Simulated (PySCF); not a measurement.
Match each property card to its molecule.

Structures:
1. `[C]=C=C=C=C=C=C=C=C=C=[C]` [singlet]
2. `P[SiH](P)Br`
3. `[CH3][Ge]([CH3])([CH3])[Cl]`
4. `O=S(=O)(F)F`
5. `O=C(O)CC(F)(F)F`

Card P (geometry PBE0-D3(BJ)/def2-TZVP):
- Rotational constants A, B, C: 3.759, 1.419, 1.285 GHz
- HOMO energy (B97-2/pcSseg-2): -8.45 eV
- 13C chemical shifts (computed TMS as zero) by class (GIAO B97-2/pcSseg-2): 171.7 (1 C), 134.9 (1 C), 43.4 (1 C) ppm
- Dipole moment (B97-2/pcSseg-2): 1.91 D
- Isotropic shieldings of nuclei other than C and H, by class (GIAO B97-2/pcSseg-2): -114 (1 O), 120 (1 O), 251 (3 F) ppm
- Point group: C1

Card Q (geometry PBE0-D3(BJ)/def2-SVP):
- Rotational constant B (linear): 0.232 GHz
- Static isotropic polarisability (CAM-B3LYP/def2-SVPD): 317.9 au
- 13C chemical shifts (computed TMS as zero) by class (GIAO PBE0/pcSseg-1): 392.3 (2 C), 95.5 (2 C), 88.7 (2 C), 68.5 (2 C), 56.6 (1 C), 50.7 (2 C) ppm
- Dipole moment (CAM-B3LYP/def2-SVPD): 0.00 D by symmetry (numerical residue 0.03 D)
- Lowest triplet excitation (Tamm–Dancoff) (TDA CAM-B3LYP/def2-SVPD): 0.88 eV

Card R (geometry PBE0-D3(BJ)/def2-SVP):
- Rotational constants A, B, C: 2.013, 1.275, 0.832 GHz
- Static isotropic polarisability (CAM-B3LYP/def2-SVPD): 105.0 au
- Isotropic shieldings of nuclei other than C and H, by class (GIAO PBE0/pcSseg-1): 325 (1 Si), 543 (2 P), 2569 (1 Br) ppm
- Lowest triplet excitation (Tamm–Dancoff) (TDA CAM-B3LYP/def2-SVPD): 5.04 eV
- Dipole moment (CAM-B3LYP/def2-SVPD): 1.31 D

Card S (geometry PBE0-D3(BJ)/def2-SVP):
- Rotational constants A, B, C: 2.877, 1.967, 1.965 GHz
- Static isotropic polarisability (CAM-B3LYP/def2-SVPD): 81.3 au
- Dipole moment (CAM-B3LYP/def2-SVPD): 2.98 D
- Lowest triplet excitation (Tamm–Dancoff) (TDA CAM-B3LYP/def2-SVPD): 7.04 eV
- Vertical ionisation energy (ΔSCF CAM-B3LYP/def2-SVPD): 10.36 eV
- Lowest singlet excitation (TDDFT CAM-B3LYP/def2-SVPD): 7.50 eV (165 nm, f = 0.116 summed over 2 states within 0.01 eV)

Card T (geometry PBE0-D3(BJ)/def2-SVP):
- Rotational constants A, B, C: 4.929, 4.866, 4.844 GHz
- Static isotropic polarisability (wB97X-D/def2-SVPD): 28.9 au
- Vertical ionisation energy (ΔSCF wB97X-D/def2-SVPD): 13.62 eV
- Lowest singlet excitation (TDDFT wB97X-D/def2-SVPD): 8.07 eV (154 nm, f = 0.002)
- Dipole moment (wB97X-D/def2-SVPD): 0.85 D

All species are isolated and taken at one optimised geometry, non-relativistic unless stated; the electronic structure was computed with PySCF and density fitting. NMR classes are plain means over equivalent atoms (diastereotopic ones count apart unless rotation or inversion swaps them), as if these changed places fast.

Problem. Which card belongs to which structure?

Solution. P = 5, Q = 1, R = 2, S = 3, T = 4. What ties each card to its structure:
- 1 (card Q), C11, monoisotopic mass 132.0 u, 11 heavy atoms: 11 C in 6 classes; the least shielded carbon (392.3 ppm) is a carbon bonded to C; a linear rotor with B = 0.232 GHz, the lowest such constant on the cards; polarisability 317.9 au for 66 electrons; a dipole under 0.05 D.
- 2 (card R), BrH5P2Si, monoisotopic mass 173.9 u, 4 heavy atoms: an asymmetric top with C = 0.832 GHz; polarisability 105.0 au for 84 electrons; dipole 1.31 D.
- 3 (card S), C3H9ClGe, monoisotopic mass 154.0 u, 5 heavy atoms: a prolate symmetric top (constants that symmetry makes equal differ by optimisation noise) with C = 1.965 GHz; polarisability 81.3 au for 76 electrons; dipole 2.98 D.
- 4 (card T), F2O2S, monoisotopic mass 102.0 u, 5 heavy atoms: a nearly spherical top with C = 4.844 GHz, the highest such constant on the cards; polarisability 28.9 au for 50 electrons; dipole 0.85 D.
- 5 (card P), C3H3F3O2, monoisotopic mass 128.0 u, 8 heavy atoms: 3 C in 3 classes; point group C1; the least shielded carbon (171.7 ppm) is a carboxylic acid carbon; an asymmetric top with C = 1.285 GHz; dipole 1.91 D.

Wall time of the runs: TDDFT wB97X-D/def2-SVPD (5 atoms), 20 s; PBE0/pcSseg-1 NMR shielding (2 runs, 9 to 11 atoms), 10 to 36 s each; B97-2/pcSseg-2 NMR shielding (11 atoms), 47 s; PBE0-D3(BJ)/def2-SVP geometry optimisation (4 runs, 5 to 14 atoms), 10 s to 2.3 min each; TDDFT CAM-B3LYP/def2-SVPD (3 runs, 9 to 14 atoms), 61 s to 2.4 min each; PBE0-D3(BJ)/def2-TZVP geometry optimisation (11 atoms), 3.4 min. They ran on one thread of various AMD EPYC and Arm Neoverse processors (where recorded). The times give a sense of scale, and aren't a controlled comparison. Some hosts were shared with other jobs, which can slow a run.
